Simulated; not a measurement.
`BN(C)[SiH2]S` + CH₃SH → `CS[SiH2]S` + `BNC`  (ligand exchange at the Si–N bond)

Calculated with an electronic-structure code (gas phase, PBE0-D4/def2-TZVP geometries, no zero-point term in ΔE). CCSD(T)/CBS adds triple-zeta CCSD(T) − MP2 to the extrapolated MP2 energy (def2 sets, frozen cores). This one scheme is used for every species. DFT in def2-TZVPP. One conformer a species, not always the lowest.

| level | ΔE (eV) |
| --- | --- |
| r2SCAN-D4 | -0.37 |
| SCS-MP2/def2-TZVPP | -0.25 |

**Question.** What does CCSD(T)/CBS give? (An estimate is asked.)

**Answer.** Computed: -0.30 eV. The listed levels differ from it by -0.07, 0.05 eV.

Largest T1 diagnostic among the species: 0.012.

From PBE to PBE0 (25 % exact exchange), in def2-TZVPP and without D4, ΔE moves by +0.03 eV.

CCSD(T)/CBS has its own doubt, a few kJ/mol and more with outer-core shells, so smaller differences from it don't rank the levels.

Wall-clock times of runs on species here: CCSD(T)/def2-TZVPP single point (4 runs), 1.4 s to 4.8 min each. They ran on 2 to 4 threads of various AMD EPYC, Arm Neoverse and Intel Xeon processors. Shared hosts; development build.
